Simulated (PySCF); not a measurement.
Choosing a molecule for a target property.

Each SMILES stands for a single optimised conformer of the isolated species, non-relativistic unless stated. Electronic properties by PySCF.

The conformers computed, where there is a choice (atom-mapped SMILES and torsion angles):
- `[NH2:1][SiH2:2][CH2:3][CH2:4][SiH3:5]`: N1–Si2–C3–C4 -167°, Si2–C3–C4–Si5 -69°, H–N1–Si2–C3 47°, H–N1–Si2–C3 -175°
- `[CH:1]#[C:2]/[C:3]([CH:4]=[O:5])=[CH:6]/[CH2:7][CH:8]=[CH2:9]`: C2–C3–C4–O5 -177°, C3–C6–C7–C8 173°, C6–C7–C8–C9 -126°
- `[CH3:1][N:2]([CH3:3])[SiH2:4][SiH3:5]`: C1–N2–Si4–Si5 74°
- `[CH3:1][CH2:2][C:3]([CH3:4])=[S:5]`: C1–C2–C3–C4 -176°
- `[CH3:1][CH2:2][SiH2:3][NH:4][SiH3:5]`: C1–C2–Si3–N4 -176°, C2–Si3–N4–Si5 -177°
- `[CH3:1][NH:2][Si@H:3]([NH2:4])[C:5]#[N:6]`: C1–N2–Si3–N4 172°, H–N4–Si3–N2 -46°, H–N4–Si3–N2 176°
- `[F:1][C:2]1=[CH:3][P@H+:4]1[C:5]([F:6])=[C:7]([F:8])[F:9]`: C3–P4–C5–F6 24°
- `[CH3:1][CH2:2][N:3]([SiH3:4])[SiH3:5]`: C1–C2–N3–Si4 -81°
- `[CH3:1][CH2:2][c:3]1[cH:4][cH:5][s:6][cH:7]1`: C1–C2–C3–C4 76°

(1) Wanted: static isotropic polarisability above 96 au (CAM-B3LYP/def2-SVPD) and lowest singlet excitation below 6 eV (TDDFT CAM-B3LYP/def2-SVPD), at GFN2-xTB geometries. Which candidate meets both?
A. `CC(=S)CC`
B. `CN(C)[SiH2][SiH3]`
C. `N[SiH2]CC[SiH3]`
D. `C#C/C(C=O)=C/CC=C`
E. `F[SiH](F)F`
F. `CC1(C)CS1`

(2) Wanted: dipole moment below 1.4 D (CAM-B3LYP/def2-SVPD) and lowest triplet excitation (Tamm–Dancoff) above 3 eV (TDA CAM-B3LYP/def2-SVPD), at GFN2-xTB geometries. Which candidate meets both?
A. `CCC(C)=S`
B. `CC1(C)CS1`
C. `N[SiH2]CC[SiH3]`
D. `[SiH2](CC)N[SiH3]`

(3) Wanted: HOMO–LUMO gap between 8 eV and 9 eV (CAM-B3LYP/def2-SVPD) and electronic spatial extent ⟨r²⟩ about the centre of nuclear charge above 1100 bohr² (CAM-B3LYP/def2-SVPD), at GFN2-xTB geometries. Which candidate meets both?
A. `[P@@H+]1(C(=C(F)F)F)C=C1F`
B. `F[SiH](F)F`
C. `N(C)[Si@@H](C#N)N`
D. `CC[SiH2]N[SiH3]`
E. `C1(C)(CS1)C`
F. `C#C/C(=C/CC=C)C=O`
G. `N[SiH2]CC[SiH3]`

(4) Wanted: HOMO energy between -8.7 eV and -8.4 eV (CAM-B3LYP/def2-SVPD) and smallest rotational constant below 1.1 GHz (GFN2-xTB), at GFN2-xTB geometries. Which candidate meets both?
A. `C1(C)(CS1)C`
B. `c1(CC)cscc1`
C. `C(C)N([SiH3])[SiH3]`
D. `N[SiH2]CC[SiH3]`
E. `CC[SiH2]N[SiH3]`

Answers

(1) D. Computed values:
| species | static isotropic polarisability | lowest singlet excitation |
| --- | --- | --- |
| F[SiH](F)F | 23.8 au | 10.78 eV |
| CC1(C)CS1 | 67.3 au | 4.81 eV |
| CC(=S)CC | 70.3 au | 2.60 eV |
| N[SiH2]CC[SiH3] | 85.8 au | 6.37 eV |
| CN(C)[SiH2][SiH3] | 90.6 au | 5.17 eV |
| C#C/C(C=O)=C/CC=C | 100.7 au | 3.66 eV |

(2) D. Computed values:
```csv
species,dipole moment,lowest triplet excitation (Tamm–Dancoff)
[SiH2](CC)N[SiH3],1.23 D,5.84 eV
N[SiH2]CC[SiH3],1.53 D,6.02 eV
CC1(C)CS1,2.15 D,4.41 eV
CCC(C)=S,2.85 D,2.16 eV
```

(3) A. Computed values:
```csv
species,HOMO–LUMO gap,electronic spatial extent ⟨r²⟩ about the centre of nuclear charge
C#C/C(=C/CC=C)C=O,7.37 eV,1590 bohr²
[P@@H+]1(C(=C(F)F)F)C=C1F,8.40 eV,1526 bohr²
C1(C)(CS1)C,8.78 eV,523 bohr²
N(C)[Si@@H](C#N)N,9.26 eV,803 bohr²
CC[SiH2]N[SiH3],9.55 eV,1179 bohr²
N[SiH2]CC[SiH3],9.81 eV,1071 bohr²
F[SiH](F)F,14.43 eV,292 bohr²
```

(4) E. Computed values:
```csv
species,HOMO energy,smallest rotational constant
N[SiH2]CC[SiH3],-8.75 eV,1.146 GHz
CC[SiH2]N[SiH3],-8.61 eV,1.031 GHz
C(C)N([SiH3])[SiH3],-8.22 eV,1.631 GHz
c1(CC)cscc1,-7.97 eV,1.241 GHz
C1(C)(CS1)C,-7.77 eV,3.043 GHz
```

Cost: 11 timed runs behind this (TDDFT CAM-B3LYP/def2-SVPD; inputs of 5 to 17 atoms) took 5 to 95 s of wall time each (median 47 s), on one thread of AMD EPYC or Intel Xeon at 2.7 GHz (where recorded). Some hosts were shared with other jobs.
